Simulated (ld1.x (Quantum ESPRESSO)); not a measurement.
**radon: one change to a TM potential, before and after**

radon (Rn), norm-conserving Troullier–Martins (Kleinman–Bylander form), made with ld1.x (Quantum ESPRESSO) 7.5 (PBE, scalar-relativistic). Core [Xe] 4f14 5d10, reference 6s2 6p6. Waves: 6s (bound): rc 1.75 bohr; 6p (bound): rc 2.00 bohr; 6d channel at 0.45 Ry: rc 2.15 bohr. Local part: all-electron potential smoothed inside 1.45 bohr (lloc = -1). Core correction: a·sin(br)/r model core, default radius (core density twice the valence density).

Change: core correction a·sin(br)/r model core inside 2.06 bohr.

Cutoffs: the cutoffs (Ry, on a coarse ladder) from which the occupation-weighted sum of valence levels, in a spherical-Bessel basis at the reference potential, stays within 10 and 1 mRy of its value at 400 Ry; they do not see the model core or the augmentation charge, which bear on the density cutoff. Errors are all-electron minus pseudo energies relative to the spin-unpolarised reference configuration.

**Question.** How do hardness, ghosts and transferability respond?

**Answer.** The potential gets neither clearly harder nor softer (35 Ry and 60 Ry → 35 Ry and 60 Ry); both files keep a bound ghost (p, s); of the 5 tests that both files solve, the error grows in 3 and shrinks in 1 by more than 15 % and 0.3 meV (median size 46.2 → 41.6 meV). The default core radius of the base comes out at 1.47 bohr. A wider model core is smoother and lowers the density cutoff, which this test does not measure.

```csv
quantity,base,changed
"cutoff, loose",35 Ry,35 Ry
"cutoff, tight",60 Ry,60 Ry
bound ghosts,"s, p","s, p"
"tests counted (converged, no solver errors)",5 of 6,5 of 6
"error for 6s2 6p5, meV [ΔE 11.75 eV]",-11,-13
"error for 6s2 6p4, meV [ΔE 32.13 eV]",-46,-59
"error for 6s2 6p3, meV [ΔE 61.84 eV]",-124,-160
"error for 6s2 6p5.5, meV [ΔE 4.85 eV]",-3.4,-3.9
"error for 6s1 6p6, meV [ΔE 26.72 eV]",-59,-42
s: phases at 2.34 bohr within 0.05 rad from the reference energy up to (Ry; the scan ends near 5),2.4,2.4
p: phases at 2.34 bohr within 0.05 rad from the reference energy up to (Ry; the scan ends near 5),5.0,5.0
d: phases at 2.34 bohr within 0.05 rad from the reference energy up to (Ry; the scan ends near 5),0.6,0.6
```

Base: Tests not counted: 6s2 6p2 (solver errors, printed error -22.1 eV). Changed file: Tests not counted: 6s2 6p2 (solver errors, printed error -22.2 eV). A true bound ghost makes a file unfit for plane-wave use even where its test errors are small: the radial tests pick states by their node count and pass the ghost by. Where a test does run into it, the solver fails or the error is huge.

Of two timed runs behind this, the shorter took 1.5 s of wall time and the longer 2.2 s, on one thread (processor not recorded).
